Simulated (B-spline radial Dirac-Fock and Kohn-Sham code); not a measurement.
# Core and valence levels of Cf⁸³⁺

System: Cf⁸³⁺, 1s2 2s2 2p6 3s2 3p3; nuclear rms radius 5.8435 fm (A = 251).

Input of the calculation (task.json; shells as n, l, electrons):

```json
{"items": [{
  "Z": 98,
  "q": 83,
  "cfg": [[1, 0, 2], [2, 0, 2], [2, 1, 6], [3, 0, 2], [3, 1, 3]],
  "A": 251,
  "rrms": 5.8435,
  "do": ["binding"]
}]}
```

Launch: `python xray_run.py task.json out`

Level of theory: Dirac-Fock energy differences between relaxed states, corrected for Breit and QED terms; a B-spline atomic structure program. Electron correlation is not included. Energies are counted from the vacuum level. Subshells whose hole state is unreliable or did not converge are left out.

All terms are in eV, carry their sign (relaxation lowers the binding energy) and add up to the binding energy; ⟨r⟩ is the mean radius of the orbital in the initial state.

```tsv
subshell	−ε (Koopmans)	relaxation	Gaunt	retardation	self-energy	vacuum polarisation	binding energy	⟨r⟩ (bohr)
1s	144184.9	-38.68	-650.06	60.03	-445.08	122.35	143233.5	0.012
2s	34067.0	-7.23	-80.22	5.96	-78.08	20.86	33928.3	0.051
2p3/2	27862.0	-7.04	-77.53	18.92	-8.07	-0.50	27787.8	0.051
3s	13598.0	-0.77	-20.93	2.27	-21.00	5.62	13563.2	0.126
3p	12337.2	-0.78	-24.56	5.02	-3.13	0.25	12314.0	0.133
```

For the deepest level, K (1s), the Breit terms make up -0.412 % of the binding energy, QED -0.225 % and orbital relaxation -0.027 %.

Going to the tabulated ground configuration of the next ion removes an electron from M2,3 (3p), computed at 12314.0 eV. NIST lists 11820 ± 190 eV as the ionisation energy of this species (theoretical), -493.96 eV from the computed value. Where a p, d or f shell is open in either ion the computed value averages over both j values and all terms, while the table refers to the lowest levels; that difference holds spin-orbit splitting (largest in heavy or highly charged ions), term energies where several electrons share open shells, and correlation, and it can reach 10 % or more.
